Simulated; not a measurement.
The numbers below are computed, except where a source is named.
Species: Es75+. Configuration: [Ar] 3d6.

Code: a radial shooting solver on a logarithmic mesh with Libxc functionals. Model: scalar-relativistic Kohn-Sham, exchange-only LDA, spin-polarised, spherical densities, point nucleus; open shells are filled with parallel spins first (spin-orbit coupling, left out, can overturn this in heavy ions).

Energy parts (Ry):
| part | energy |
|---|---|
| total | -55225.9303 |
| kinetic | 69804.6607 |
| electron-nucleus | -130826.3407 |
| Hartree | 6387.0423 |
| exchange | -591.2926 |

Orbitals (lengths in bohr, moments of r in powers of bohr; <r^-3> diverges for s and p1/2):
orbital  occ.  eigenvalue (Ry)  <r^-3>
1s up       1        -10670.33       -
1s down     1        -10670.27       -
2s up       1        -2394.588       -
2s down     1        -2392.724       -
2p up       3        -2012.512   65990
2p down     3        -2010.822   66090
3s up       1        -898.0503       -
3s down     1        -895.6201       -
3p up       3        -791.0013   18080
3p down     3        -788.6901   18010
3d up       5        -718.0240    1898
3d down     1        -715.2098    1893

The highest occupied level is 3d down at -9730.9 eV. For comparison, the ionisation energy in NIST's Atomic Spectra Database is 9720 eV (theoretical). In exact Kohn-Sham theory the highest level is minus the ionisation energy, but local and semilocal functionals leave it too shallow, through self-interaction and a potential that decays too fast; potentials with the right tail come closer.

The run behind this took 0.15 s of wall time on one thread (processor not recorded).
